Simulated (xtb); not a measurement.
xtb input (GFN2-xTB):

```bash
xtb mol.xyz --gfn 2 --ohess tight --chrg 1 --uhf 0
```
mol.xyz:
```
7

N      0.01742262     0.61702156    -0.13006038
H     -0.53945177    -0.12569441    -0.55841282
H     -0.33109314     1.47381607    -0.56816506
H      1.00680793     0.46455493    -0.56700445
F     -0.27384958    -1.82927111     0.22178462
H      0.01227487    -1.17537479     0.82098199
H      0.05462751     0.57243368     0.86840054
```

Output:

```
           -------------------------------------------------
          |                Calculation Setup                |
           -------------------------------------------------

molecular fragmentation (1/2 indicates fragments):
1111221
# atoms in fragment 1/2:     5     2
 fragment masses (1/2) :       18.04       20.01
CMA distance (Bohr)    :   4.645
constraining FC (au)   :  0.0500

           -------------------------------------------------
          |                 G F N 2 - x T B                 |
           -------------------------------------------------

        Reference                      10.1021/acs.jctc.8b01176
      * Hamiltonian:
        H0-scaling (s, p, d)           1.850000    2.230000    2.230000
        zeta-weighting                 0.500000
      * Dispersion:
        s8                             2.700000
        a1                             0.520000
        a2                             5.000000
        s9                             5.000000
      * Repulsion:
        kExp                           1.500000    1.000000
        rExp                           1.000000
      * Coulomb:
        alpha                          2.000000
        third order                    shell-resolved
        anisotropic                    true
        a3                             3.000000
        a5                             4.000000
        cn-shift                       1.200000
        cn-exp                         4.000000
        max-rad                        5.000000

          ...................................................
          :                      SETUP                      :
          :.................................................:
          :  # basis functions                  13          :
          :  # atomic orbitals                  13          :
          :  # shells                            9          :
          :  # electrons                        16          :
          :  max. iterations                   250          :
          :  Hamiltonian                  GFN2-xTB          :
          :  restarted?                      false          :
          :  GBSA solvation                  false          :
          :  PC potential                    false          :
          :  electronic temp.          300.0000000     K    :
          :  accuracy                    1.0000000          :
          :  -> integral cutoff          0.2500000E+02      :
          :  -> integral neglect         0.1000000E-07      :
          :  -> SCF convergence          0.1000000E-05 Eh   :
          :  -> wf. convergence          0.1000000E-03 e    :
          :  Broyden damping             0.4000000          :
          :  net charge                          1          :
          :  unpaired electrons                  0          :
          ...................................................

[...]
rotational constants/cm⁻¹ :        0.5920002E+01   0.2117221E+00   0.2117001E+00

 * 5 selected distances

     #   Z          #   Z                                           value/Å
     1   7 N        2   1 H                                       1.0410781 (max)
     1   7 N        3   1 H                                       1.0257898
     1   7 N        4   1 H                                       1.0261711
     5   9 F        6   1 H                                       0.9377239 (min)
     1   7 N        7   1 H                                       1.0262500

 * 2 distinct bonds (by element types)

   Z      Z             #   av. dist./Å        max./Å        min./Å
   1 H    7 N           4     1.0298223     1.0410781     1.0257898
   1 H    9 F           1     0.9377239     0.9377239     0.9377239

           -------------------------------------------------
          |               Frequency Printout                |
           -------------------------------------------------
 projected vibrational frequencies (cm⁻¹)
eigval :       -0.00    -0.00     0.00     0.00     0.00     0.00
eigval :      197.38   201.20   254.10   353.66   353.89  1315.16
eigval :     1354.93  1355.49  1425.28  1426.44  3105.65  3317.29
eigval :     3320.22  3346.30  3699.24
 reduced masses (amu)
   1: 14.83   2: 12.26   3: 16.72   4:  3.94   5: 13.68   6: 10.46   7:  1.46   8:  1.33
   9: 14.21  10:  2.85  11:  2.85  12:  2.87  13:  2.78  14:  2.77  15:  1.05  16:  1.04
  17:  1.91  18:  2.04  19:  2.04  20:  1.14  21:  1.90
 IR intensities (km·mol⁻¹)
   1: 23.02   2: 23.93   3: 11.22   4:  0.95   5:  4.91   6: 29.80   7:  8.03   8:  7.60
   9: 65.09  10:361.48  11:359.17  12:278.47  13:340.92  14:341.47  15:  1.71  16:  0.89
  17:872.31  18:152.83  19:152.28  20:  5.21  21:178.41
 Raman intensities (Ä⁴*amu⁻¹)
   1:  0.00   2:  0.00   3:  0.00   4:  0.00   5:  0.00   6:  0.00   7:  0.00   8:  0.00
   9:  0.00  10:  0.00  11:  0.00  12:  0.00  13:  0.00  14:  0.00  15:  0.00  16:  0.00
  17:  0.00  18:  0.00  19:  0.00  20:  0.00  21:  0.00
 output can be read by thermo (or use thermo option).
 writing <g98.out> molden fake output.
 recommended (thermochemical) frequency scaling factor: 1.0
           -------------------------------------------------
Refinement of some symmetry elements was terminated before convergence was reached.
Some symmetry elements may remain unidentified.
Molecule has no symmetry elements
It seems to be the C1 point group
          |             Thermodynamic Functions             |
           -------------------------------------------------

c1  symmetry found (for desy threshold:  0.10E+00) used in thermo

          ...................................................
          :                      SETUP                      :
          :.................................................:
          :  # frequencies                          15      :
          :  # imaginary freq.                       0      :
          :  linear?                             false      :
          :  only rotor calc.                    false      :
          :  symmetry                               c1      :
          :  rotational number                       1      :
          :  scaling factor                  1.0000000      :
          :  rotor cutoff                   50.0000000 cm⁻¹ :
          :  imag. cutoff                  -20.0000000 cm⁻¹ :
          :.................................................:

    mode    ω/cm⁻¹     T·S(HO)/kcal·mol⁻¹    T·S(FR)/kcal·mol⁻¹   T·S(vib)
   ------------------------------------------------------------------------
       1    197.38    -0.64323 ( 99.59%)    -0.64932 (  0.41%)    -0.64326
       2    201.20    -0.63271 ( 99.62%)    -0.64364 (  0.38%)    -0.63275
       3    254.10    -0.50744 ( 99.85%)    -0.57459 (  0.15%)    -0.50754
   ------------------------------------------------------------------------

   temp. (K)  partition function   enthalpy   heat capacity  entropy
                                   cal/mol     cal/K/mol   cal/K/mol   J/K/mol
 298.15  VIB   5.57                 1481.256      9.146      8.382
         ROT  0.103E+05              888.752      2.981     21.336
         INT  0.572E+05             2370.008     12.127     29.719
         TR   0.227E+27             1481.254      4.968     36.821
         TOT                        3851.2622    17.0947    66.5392   278.4001

       T/K    H(0)-H(T)+PV         H(T)/Eh          T*S/Eh         G(T)/Eh
   ------------------------------------------------------------------------
    298.15    0.613738E-02    0.631513E-01    0.316149E-01    0.315364E-01
   ------------------------------------------------------------------------

         :::::::::::::::::::::::::::::::::::::::::::::::::::::
         ::                  THERMODYNAMIC                  ::
         :::::::::::::::::::::::::::::::::::::::::::::::::::::
         :: total free energy          -9.712507025705 Eh   ::
         ::.................................................::
         :: total energy               -9.744043421431 Eh   ::
         :: zero point energy           0.057013948250 Eh   ::
         :: G(RRHO) w/o ZPVE           -0.025477552525 Eh   ::
         :: G(RRHO) contrib.            0.031536395726 Eh   ::
         :::::::::::::::::::::::::::::::::::::::::::::::::::::

optimized geometry written to: xtbopt.xyz

           -------------------------------------------------
          | TOTAL ENERGY               -9.744043421431 Eh   |
          | TOTAL ENTHALPY             -9.680892096149 Eh   |
          | TOTAL FREE ENERGY          -9.712507025705 Eh   |
          | GRADIENT NORM               0.001180567375 Eh/α |
          | HOMO-LUMO GAP              11.473112906610 eV   |
           -------------------------------------------------

------------------------------------------------------------------------
------------------------------------------------------------------------
 total:
 SCF:
 ANC optimizer:
 analytical hessian:
Note: The following floating-point exceptions are signalling: IEEE_UNDERFLOW_FLAG IEEE_DENORMAL
normal termination of xtb
```

It need not be the lowest isomer of its formula.
